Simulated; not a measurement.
Species: Bk16+. Configuration: [Hg] 5f1. Calculated with a radial shooting solver on a logarithmic mesh with Libxc functionals: Dirac Kohn-Sham, PBE, spin-unpolarised, spherical densities, point nucleus; open shells are shared between the two j in proportion to 2j + 1.

Unscreened Slater integrals over Kohn-Sham orbitals (hartree). Large and small components are both included.

integral           value
F0(5f7/2,5f7/2)   1.0099
F2(5f7/2,5f7/2)  0.52784
F4(5f7/2,5f7/2)  0.35679
F6(5f7/2,5f7/2)  0.26699
F0(5f7/2,5f5/2)   1.0157
F2(5f7/2,5f5/2)  0.53055
F4(5f7/2,5f5/2)  0.35851
G2(5f7/2,5f5/2)  0.52956
G4(5f7/2,5f5/2)  0.35794
G6(5f7/2,5f5/2)  0.26783
F0(5f7/2,6s1/2)  0.87252
G3(5f7/2,6s1/2)  0.23248
F0(5f7/2,5d5/2)   1.0853
F2(5f7/2,5d5/2)  0.55924
F4(5f7/2,5d5/2)  0.37654
G1(5f7/2,5d5/2)  0.69146
G3(5f7/2,5d5/2)  0.43804
G5(5f7/2,5d5/2)  0.31719
F0(5f5/2,5f5/2)   1.0217
F2(5f5/2,5f5/2)  0.53351
F4(5f5/2,5f5/2)  0.36047
F0(5f5/2,6s1/2)  0.87571
G3(5f5/2,6s1/2)  0.22714
F0(5f5/2,5d5/2)   1.0930
F2(5f5/2,5d5/2)  0.56484
F4(5f5/2,5d5/2)  0.38091
G1(5f5/2,5d5/2)  0.69966
G3(5f5/2,5d5/2)  0.44360
G5(5f5/2,5d5/2)  0.32123
F0(6s1/2,6s1/2)  0.79678
F0(6s1/2,5d5/2)  0.91344
G2(6s1/2,5d5/2)  0.16776
F0(5d5/2,5d5/2)   1.1854
F2(5d5/2,5d5/2)  0.63124
F4(5d5/2,5d5/2)  0.43407

Run time: the calculation behind this took 0.22 s of wall time on one thread (processor not recorded).
